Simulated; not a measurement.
Rn8+, 78 electrons, occupied as [Kr] 4d10 4f14 5s2 5p5 5d10 6s1 (not the ground configuration).

Method: non-relativistic Kohn-Sham, PBE, spin-polarised, spherical densities, point nucleus; open shells are filled with parallel spins first (spin-orbit coupling, left out, can overturn this in heavy ions); relativity is left out, which matters for an element this heavy; computed with a radial shooting solver on a logarithmic mesh with Libxc functionals.

Energy parts (eV):
| part | energy |
|---|---|
| total | -594624.26 |
| kinetic | 594500.48 |
| electron-nucleus | -1404663.82 |
| Hartree | 226081.82 |
| exchange-correlation | -10542.75 |

Orbitals (lengths in bohr, moments of r in powers of bohr; <r^-3> diverges for s and p1/2):
| orbital | occ. | eigenvalue (eV) | <r^-3> |
|---|---|---|---|
| 1s up | 1 | -87374.61 | - |
| 1s down | 1 | -87374.38 | - |
| 2s up | 1 | -14991.68 | - |
| 2s down | 1 | -14991.56 | - |
| 2p up | 3 | -14469.55 | 22770 |
| 2p down | 3 | -14469.37 | 22770 |
| 3s up | 1 | -3741.241 | - |
| 3s down | 1 | -3741.100 | - |
| 3p up | 3 | -3489.947 | 5070 |
| 3p down | 3 | -3489.778 | 5070 |
| 3d up | 5 | -3020.688 | 914.4 |
| 3d down | 5 | -3020.524 | 914.4 |
| 4s up | 1 | -960.8266 | - |
| 4s down | 1 | -960.5646 | - |
| 4p up | 3 | -848.1228 | 1257 |
| 4p down | 3 | -847.8420 | 1257 |
| 4d up | 5 | -639.1180 | 205.0 |
| 4d down | 5 | -638.8180 | 205.1 |
| 4f up | 7 | -352.9458 | 49.62 |
| 4f down | 7 | -352.6172 | 49.67 |
| 5s up | 1 | -266.6627 | - |
| 5s down | 1 | -265.3898 | - |
| 5p up | 3 | -225.6856 | 272.1 |
| 5p down | 2 | -224.4083 | 272.2 |
| 5d up | 5 | -155.6595 | 35.60 |
| 5d down | 5 | -154.3624 | 35.63 |
| 6s up | 1 | -104.5506 | - |
| 6s down | 0 | -103.0269 | - |

The highest occupied level is 6s up at -104.55 eV. The density falls to 0.001 e/bohr^3 at r = 2.84 bohr. Spin moment in Bohr magnetons: 2. The electron density at the nucleus is 4.58e+05 e/bohr^3. The spin density at the nucleus is 75.34 e/bohr^3 (1s -0.32, 2s 0.12, 3s 0.16, 4s 0.05, 5s -0.13, 6s 75.46). Virial ratio -V/T = 2.00021.

Time and hardware: the run behind this needed 0.25 s on one thread (processor not recorded).
